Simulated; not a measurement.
Consider the ligand exchange at the Si–C bond: `CC(C)(C)C[SiH3]` + `NC([SiH3])S` → `NC([SiH3])S[SiH3]` + `CC(C)(C)C`.

Computed with an electronic-structure code on PBE0-D4/def2-TZVP structures; ΔE is electronic, products minus reactants. CCSD(T)/CBS adds triple-zeta CCSD(T) − MP2 to the extrapolated MP2 energy (def2 sets, frozen cores). DFT in def2-TZVPP. One conformer a species, not always the lowest.

| level | ΔE (eV) |
| --- | --- |
| PBE0-D4 | -0.78 |
| r2SCAN | -0.82 |
| HF/def2-QZVPP | -0.79 |
| MP2/def2-QZVPP | -0.76 |

Question: What does CCSD(T)/CBS give? (Best estimate.)

Answer: the program gave: -0.74 eV. The listed levels differ from it by -0.04, -0.08, -0.05, -0.02 eV.

Largest T1 diagnostic among the species: 0.012.

In def2-TZVPP, CCSD(T) changes the Hartree–Fock value by +0.08 eV (the triples alone add −0.01 eV) and MP2 changes it by +0.05 eV.

CCSD(T)/CBS has its own doubt, a few kJ/mol and more with outer-core shells, so smaller differences from it don't rank the levels.

Wall-clock times of runs on species here: PBE0-D4/def2-TZVP relaxation (4 runs), 15 to 48 s each. They ran on 2 to 4 threads of AMD EPYC 7R13 or Arm Neoverse N1, plus one NVIDIA H100 GPU for 3 of the runs. Shared hosts and GPUs; development build.
